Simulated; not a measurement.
cis-Cu(MeOH)2(tfac)2 (C12H16CuF6O6), 41 atoms. Hardware: 2 threads of AMD EPYC 7R13 on a shared host and a share (18 GiB) of an NVIDIA H100 80GB HBM3.

Correlated methods freeze 33 core orbitals. Single mean-field runs in def2-SVP, def2-TZVP are fitted with def2-universal-jkfit.

Task: How many basis functions does each of these runs have, and roughly what does it cost? PBE-D4/def2-SVP, charge 0 doublet, energy, from earlier orbitals; MP2/def2-SVP, charge 0 doublet, energy, from earlier orbitals; HF/STO-3G, charge 0 doublet, energy; PBE-D4/def2-TZVP, charge 0 doublet, energy and forces, from earlier orbitals; r2SCAN-D4/def2-SVP, charge 0 doublet, relaxation, 44 steps; PBE0-D4/def2-SVP, charge 0 doublet, energy, from earlier orbitals; RPA@PBE/def2-SVP, charge 0 doublet, energy, from earlier orbitals; PBE-D4/def2-SVP, charge 0 doublet, energy with a search over starts; PBE0-D4/def2-TZVP, charge 0 doublet, energy, from earlier orbitals; revPBE-D4/def2-TZVP, charge 0 doublet, energy, from earlier orbitals; r2SCAN-D4/def2-TZVP, charge 0 doublet, energy, from earlier orbitals.

Result: Other jobs shared the machine, so times can vary by a factor of up to 3.

```tsv
run	functions	fitting or Cholesky vectors	wall time	peak host memory (GiB)
HF/STO-3G, charge 0 doublet, energy	154	2178	7 s	0.82
PBE-D4/def2-SVP, charge 0 doublet, energy, from earlier orbitals	447	2376	7.5 s	1
PBE0-D4/def2-SVP, charge 0 doublet, energy, from earlier orbitals	447	2376	9.5 s	1
MP2/def2-SVP, charge 0 doublet, energy, from earlier orbitals	447	4483	11 s	1.1
RPA@PBE/def2-SVP, charge 0 doublet, energy, from earlier orbitals	447	4483	12 s	2.5
revPBE-D4/def2-TZVP, charge 0 doublet, energy, from earlier orbitals	885	2376	12 s	1.3
r2SCAN-D4/def2-TZVP, charge 0 doublet, energy, from earlier orbitals	885	2376	17 s	1.6
PBE-D4/def2-TZVP, charge 0 doublet, energy and forces, from earlier orbitals	885	2376	17 s	1.3
PBE-D4/def2-SVP, charge 0 doublet, energy with a search over starts	447	2376	22 s	1
PBE0-D4/def2-TZVP, charge 0 doublet, energy, from earlier orbitals	885	2376	25 s	1.3
r2SCAN-D4/def2-SVP, charge 0 doublet, relaxation, 44 steps	447	2376	6.8 min	1
```
